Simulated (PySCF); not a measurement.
Computed with delta-SCF UKS SCAN, pcX-2 on the ionised atom, pcseg-1 elsewhere, spin-free X2C (PySCF 2.14.0). Geometries: PBE0-D3(BJ)/def2-SVP; isolated species, one conformer each. Values against the vacuum level. The 2p values add to the ΔSCF energy of one spin-free hole a correction within the shell (spin–orbit coupling, ligand field).

(1) Order these sites by rising C 1s binding energy.
A. Carbon in `C1CS[SiH2]S1`
B. C2 in `[F:1][CH2:2][C@@H:3]([SiH3:4])[CH2:5][SiH3:6]`
C. C1 in `[CH3:1][C@@H:2]([CH2:3][F:4])[SiH2:5][SiH3:6]`
D. C2 in `[CH3:1][C:2]([SiH3:3])([SiH3:4])[CH2:5][F:6]`

(2) Order these sites by rising Si 1s binding energy.
A. Si6 in `[CH3:1][C@@H:2]([CH2:3][F:4])[SiH2:5][SiH3:6]`
B. Silicon in `CC([SiH3])([SiH3])CF`
C. Silicon in `C1CS[SiH2]S1`

(3) Order these sites by rising Si 2p3/2 binding energy.
A. Si6 in `[F:1][CH2:2][C@@H:3]([SiH3:4])[CH2:5][SiH3:6]`
B. Silicon in `C1CS[SiH2]S1`
C. Si5 in `[CH3:1][C@H:2]([F:3])[CH:4]([SiH3:5])[SiH3:6]`

Results:

(1) D (290.15 eV), C (290.74 eV), A (291.72 eV), B (293.09 eV).

The highest is bonded to F, C and 2 H, the lowest to 2 C and 2 Si; the range is 2.94 eV.

(2) A (1845.95 eV), B (1846.35 eV), C (1847.21 eV).

The highest is bonded to 2 S and 2 H, the lowest to 3 H and Si; the range is 1.26 eV.

(3) A (106.39 eV), C (106.65 eV), B (107.36 eV).

The highest is bonded to 2 S and 2 H, the lowest to C and 3 H; the range is 0.97 eV.

Time and hardware: 5 timed runs behind this (inputs of 11 to 17 atoms) needed 31 s to 1.9 min of wall time each (median 97 s), on one thread of Arm Neoverse V2 (where recorded). Some hosts were shared, so the times are rough.
